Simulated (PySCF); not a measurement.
Results of a calculation; reference values are marked as such.
## CH8GeNO2Si

The system: CH8GeNO2Si, a small molecule (built as: C site whose three back bonds go to NHSiH3, OGeH3, OH); neutral, doublet. The structure, one conformer, was relaxed in the gas phase by PBE0-D3(BJ)/def2-SVP. No frequency run checks that it is a minimum.

SMILES: O[C](N[SiH3])[O][GeH3]

```xyz
14

C    -0.415   -0.390   -0.334
N     0.007    0.425   -1.383
Si    0.246    2.153   -1.243
O     0.427   -1.402   -0.023
Ge    0.259   -2.228    1.577
O    -0.799    0.342    0.777
H     0.366   -0.080   -2.185
H     1.283    2.567   -0.249
H     0.676    2.590   -2.605
H    -1.031    2.846   -0.891
H    -1.226   -2.546    1.821
H     1.086   -3.504    1.374
H     0.847   -1.349    2.690
H    -1.734    0.561    0.690
```
Atom numbers follow the order of the file, from 1.

EPR values by unrestricted B3LYP, IGLO-III on C N O Si, def2-TZVP-core on Ge, pcH-1 on H (-core: s and p functions uncontracted, three tight s functions added).

(1) Predict g and the largest hyperfine couplings. Where does the spin sit?

(2) How do the isotropic couplings move with BHandHLYP?

Answers

(1) g = 2.0021, 2.0033, 2.0035. The spin sits on C1 (83 %, bonded to 1 N + 2 O) by Mulliken populations.
```tsv
atom	isotope	isotropic (MHz)	dipolar, principal values (MHz)
C1	13C	378.6	-63.5, -63.1, 126.5
O4	17O	-52.9	-41.0, 19.7, 21.3
H14	1H	22.9	-12.1, -6.8, 19.0
N2	14N	32.1	-5.2, -4.4, 9.5
O6	17O	-5.5	-27.5, 13.3, 14.2
Si3	29Si	-18.4	-8.2, 3.4, 4.8
```

(2) C1 378.6 to 423.0 MHz, O4 -52.9 to -53.8 MHz, H14 22.9 to 23.7 MHz, N2 32.1 to 29.3 MHz.

Hyperfine couplings lack scalar relativity, which matters from Cu on.

Timing: of two timed runs behind this (inputs of 14 atoms), the shorter took 2.4 min of wall time and the longer 3.1 min, on one thread of Intel Xeon 6975P-C. The hosts were shared, so the times are rough.
